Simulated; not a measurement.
A made-up structure of CH4BNS, singlet:

| atom | x (Å) | y (Å) | z (Å) |
| --- | --- | --- | --- |
| B1 | -1.2243 | 0.3169 | 0.3203 |
| N2 | 0.9617 | -0.4123 | -0.5656 |
| C3 | 0.1783 | 0.1790 | 0.3852 |
| S4 | 2.7112 | -0.5853 | -0.4843 |
| H5 | -1.7887 | -0.1125 | -0.6387 |
| H6 | -1.7832 | 0.8551 | 1.2242 |
| H7 | 0.7312 | 0.5419 | 1.2136 |
| H8 | 0.4180 | -0.7570 | -1.3567 |

It is relaxed with PBE-D4/def2-SVP and then PBE0-D4/def2-TZVP. Atoms count as bonded within 1.22 times the sum of their covalent radii (H–H: 0.88 Å). The end point is not checked to be a true minimum.

Task: Does its bonding change? (Judge from chemistry; the calculation decides.)

Result: Computed: No: no bond forms or breaks.

Where it ends: The first stage lowers the energy by 0.53 eV in 6 steps. It ends as CH₄BNS ([BH2][CH][NH][S]):
B1  (-1.236, 0.308, 0.301)
N2  (0.973, -0.377, -0.495)
C3  (0.267, 0.205, 0.457)
S4  (2.579, -0.643, -0.627)
H5  (-1.732, -0.147, -0.692)
H6  (-1.911, 0.826, 1.136)
H7  (0.861, 0.566, 1.291)
H8  (0.405, -0.712, -1.273)
(Å)

Labels in which every atom is bracketed show which atoms are joined, not bond orders.

For scale, one of the runs: PBE0-D4/def2-TZVP relaxation, 154 basis functions, launched by `dft run in.yaml --threads 2 --pin off --events-out ev --progress --plain --max-ram 4352MiB`. Hardware: 2 CPU threads of an Arm Neoverse V1, shared host. Wall time about 22 s.
